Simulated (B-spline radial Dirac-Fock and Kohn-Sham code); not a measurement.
## M4 emission of Cf³⁺

System: the Cf³⁺ ion, [Rn] 5f9, inside a Watson sphere of charge -3 and radius 2.2 Å (a model of the Madelung potential; inside it an electron's potential energy is raised by 19.6 eV).

Input of the calculation (task.json; shells as n, l, electrons):

```json
{"items": [{
  "Z": 98,
  "q": 3,
  "cfg": [[1, 0, 2], [2, 0, 2], [2, 1, 6], [3, 0, 2], [3, 1, 6], [3, 2, 10], [4, 0, 2], [4, 1, 6], [4, 2, 10], [4, 3, 14], [5, 0, 2], [5, 1, 6], [5, 2, 10], [5, 3, 9], [6, 0, 2], [6, 1, 6]],
  "A": 251,
  "rrms": 5.8435,
  "watson": [-3, 2.2],
  "do": ["binding", "quiet", "decay"],
  "holes": ["K", "L1", "L2", "L3", "M1", "M2", "M3", "M4", "M5", "N1", "N2", "N3", "N4", "N5", "N6", "N7"]
}]}
```

Run with: `python xray_run.py task.json out`

The computed values come from a B-spline atomic structure program: independent-particle radiative and Coulomb Auger rates from relativistic LDA hole-state orbitals, with Dirac-Fock energies.

| line | multipole | energy (eV) | width (meV) | share (%) |
| --- | --- | --- | --- | --- |
| M4-N2 | E1 | 2856.1 | 10.9 | 3.91 |
| M4-N3 | E1 | 3189.2 | 0.869 | 0.312 |
| M4-N6 | E1 | 3947.9 | 245 | 88.2 |
| M4-O2 | E1 | 4144.0 | 2.65 | 0.952 |
| M4-O3 | E1 | 4227.2 | 0.213 | 0.0767 |
| M4-P2 | E1 | 4455.3 | 0.473 | 0.170 |
| M4-O6 | E1 | 4484.6 | 17.7 | 6.37 |

The listed lines hold 100.0 % of the radiative rate. The radiative width is 0.278 eV in the length form and 0.280 eV in the velocity form; the two differ because the transition energies are not eigenvalue differences of the potential that gave the orbitals.
